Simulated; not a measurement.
A set of 12 reactions (isomerisation), with CCSD(T)/CBS values in kJ/mol:

| reaction | ΔE |
| --- | --- |
| `CCCC(=O)OCC` → `CCC(C)C(=O)OC` | 6.5 |
| `CCCC(=O)OCC` → `COC(=O)C(C)(C)C` | 1.6 |
| `O=C(O)CCO` → `COCC(=O)O` | 58.4 |
| `CCCCNC(C)=O` → `CCCC(=O)N(C)C` | 38.5 |
| `C/C=N/C[SiH3]` → `C=NC[SiH2]C` | -21.3 |
| `O=C(O)CCO` → `C1OCOCO1` | 148.4 |
| `O[SiH](Cl)[SiH2][SiH3]` → `O[SiH2][SiH]([SiH3])Cl` | 22.3 |
| `O[SiH2]/C=C/F` → `F[SiH2]C1CO1` | 30.4 |
| `C[Si]C(C)C` → `C1CC[SiH2]C1` | -156.3 |
| `[F][AlH][CH2][GeH3]` → `[CH3][Al]([F])[GeH3]` | -34.4 |
| `C/C=N/C[SiH3]` → `C=C([SiH3])NC` | 22.8 |
| `C/C=C(/C)F` → `C=C(C)CF` | 20.8 |

Gas-phase electronic energies from the program, PBE0-D4/def2-TZVP geometries. CCSD(T)/CBS adds triple-zeta CCSD(T) − MP2 to the extrapolated MP2 energy (def2 sets, frozen cores). Double bonds are as drawn, so ΔE can hold a change between cis and trans. Functionals use def2-TZVPP. B3LYP here is the variant with VWN-RPA as its local correlation; programs differ in this. For Ge outer-core shells are correlated without core-valence functions, which leaves a few kJ/mol of doubt a bond. Scalar relativity is left out up to krypton. One conformer a species, not always the lowest.

(1) Give the mean, mean absolute and largest difference (level minus CCSD(T)/CBS, kJ/mol) for: PBE-D4, r2SCAN-D4, B3LYP-D4, ωB97M-V, B2PLYP, PBE, r2SCAN, B3LYP, MP2/def2-TZVPP, CCSD/def2-TZVPP, CCSD(T)/def2-TZVPP, HF/def2-QZVPP, HF/CBS(def2), MP2/CBS(def2). (Best estimate.)

The largest T1 diagnostic in the set is 0.014, for `COCC(=O)O` (customary mark 0.02).

CCSD(T)/CBS is a level of theory with its own doubt, and the functionals carry their triple-zeta basis error, so these figures describe this set and don't rank the functionals.

Results:

(1) Computed: 
```tsv
level	mean	mean absolute	largest
PBE-D4	0.0	5.5	-13.0
r2SCAN-D4	-0.8	4.3	-9.9
B3LYP-D4	1.2	4.9	9.7
ωB97M-V	0.2	1.7	-3.8
B2PLYP	1.7	3.2	7.2
PBE	1.2	6.1	-14.9
r2SCAN	-0.5	4.4	-10.1
B3LYP	3.2	6.5	13.6
MP2/def2-TZVPP	-0.8	4.0	-11.4
CCSD/def2-TZVPP	0.3	1.6	-5.0
CCSD(T)/def2-TZVPP	-0.1	1.7	-3.7
HF/def2-QZVPP	3.1	7.0	13.8
HF/CBS(def2)	3.1	7.1	13.9
MP2/CBS(def2)	-0.8	4.2	-13.3
```

Wall-clock times of runs on species here (10 to 21 atoms): PBE-D4/def2-TZVPP single point (21 runs), 1.1 to 5.5 s each on 2 to 4 threads, plus one NVIDIA H100 GPU for 5 of the runs; B3LYP-D4/def2-TZVPP single point (21 runs), 1.9 to 7 s each on 2 to 4 threads, plus one NVIDIA H100 GPU for 5 of the runs; MP2/def2-QZVPP single point (21 runs), 5 to 44 s each on 2 to 4 threads, plus one NVIDIA H100 GPU for 6 of the runs; PBE0-D4/def2-TZVP vibrational analysis (9 runs), 63 s to 4.3 min each on 4 threads. They ran on various AMD EPYC, Arm Neoverse and Intel Xeon processors. The hosts and some GPUs were shared, and the program was a development build.
